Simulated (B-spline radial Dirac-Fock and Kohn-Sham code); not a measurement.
# Cf⁷⁺: non-radiative channels of the M3 vacancy

System: Cf⁷⁺, configuration 1s2 2s2 2p6 3s2 3p6 3d10 4s2 4p6 4d10 4f14 5s2 5p6 5d10 5f5 6s2 6p6.

Calculated with a B-spline atomic structure program, using a relativistic independent-particle model: LDA orbitals of the hole state, radiative multipoles to third order, Auger rates from the Coulomb interaction with a continuum orbital, Dirac-Fock energies. Kinetic energies are configuration averages from the vacuum level; the two-hole energies are estimated from single-hole states.

| transition | kinetic energy (eV) | width (meV) | share (%) |
| --- | --- | --- | --- |
| M3-M5N6 | 159.1 | 2850 | 25.2 |
| M3-M5N7 | 177.7 | 3470 | 30.7 |
| M3-M4O3 | 232.7 | 149 | 1.3 |
| M3-M5O1 | 301.2 | 340 | 3.0 |
| M3-M5O2 | 381.9 | 371 | 3.3 |
| M3-M5O3 | 469.5 | 353 | 3.1 |
| M3-M5O4 | 592.3 | 123 | 1.1 |
| M3-M5O5 | 606.2 | 185 | 1.6 |
| M3-N2N3 | 2031.1 | 116 | 1.0 |
| M3-N3N3 | 2365.7 | 141 | 1.2 |
| M3-N3N4 | 2666.6 | 215 | 1.9 |
| M3-N3N5 | 2730.0 | 275 | 2.4 |
| M3-N3N6 | 3123.2 | 215 | 1.9 |
| M3-N3N7 | 3140.3 | 244 | 2.2 |
| M3-N6N7 | 3896.3 | 260 | 2.3 |
| M3-N7N7 | 3913.4 | 104 | 0.9 |

Coster-Kronig rates are the weakest part of this model and often come out 1.5 to 2.5 times too large. The listed channels hold 83 % of the non-radiative rate. Summed by principal shells, of 11.3 eV in all: MMN 55.9 %, MNN 18.8 %, MMO 16.9 %, MNO 4.9 %, MMP 2.5 %, MNP 0.6 %.
